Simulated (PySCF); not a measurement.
**Unknown compound**

Molecular formula: C5H10NOPSi. Simulated spectra:

¹H NMR (400 MHz, computed): δ 7.09 (m, 1H), 4.35 (m, 3H), 2.88 (s, 6H).

¹³C{¹H} NMR (computed): δ 213.3, 149.8, 132.3, 38.2.

PySCF calculation with geometry: PBE0-D3(BJ)/def2-SVP and σ from GIAO-CAM-B3LYP/pcSseg-1; a single conformation, one averaged value for each set of equivalent atoms, no solvent, relativity neglected.

δ = σ(ref) − σ, references computed at the same level: TMS for ¹H (31.33 ppm), ¹³C (182.45 ppm).

Problem. What is the structure?

Solution. 
4 carbon signals for 5 carbons: some carbons are equivalent by symmetry or fast rotation. Carbon types of the structure: 2 × C, 1 × CH, 2 × CH3, leaving 3 H on heteroatoms. δC 213.3: aromatic carbon bearing nitrogen; the electronegative substituent deshields the carbon that carries it. δC 149.8: aromatic CH next to the ring oxygen. δC 132.3: substituted aromatic carbon. δC 38.2: methyl carbon bonded to N; deshielded by the electronegative neighbour. δH 7.09: hydrogen on an aromatic CH next to the ring oxygen; aromatic region. δH 4.35: hydrogen on a silicon bonded to C. δH 2.88: hydrogen on a methyl carbon bonded to N; its carbon carries N, hence the downfield position.

Structure: `InChI=1S/C5H10NOPSi/c1-6(2)5-7-3-4(9)8-5/h3H,1-2,9H3`.

The data come from this structure; uniqueness wasn't tested.

Splittings by ³¹P in the carbon and heteronuclear signals aren't shown, as no couplings were computed. Shifts are as computed, not scaled to solution data. Of 1313 compounds with measured shifts, 239 miss one by over three times the rms of a fit or turn the order of signals round; such compounds aren't used in these exercises. No couplings were computed; multiplicities are counted from neighbouring protons, with m where these are inequivalent, close in shift, in a saturated or five-membered ring or joined by F or P, and br s for small geminal =CH2 splittings.

Time and hardware: the CAM-B3LYP/pcSseg-1 NMR shielding run behind this (19 atoms in its input) needed 55 s of wall time on one thread of Intel Xeon Platinum 8488C, with a peak memory of 1.2 GiB. The host was shared, so the time is rough.
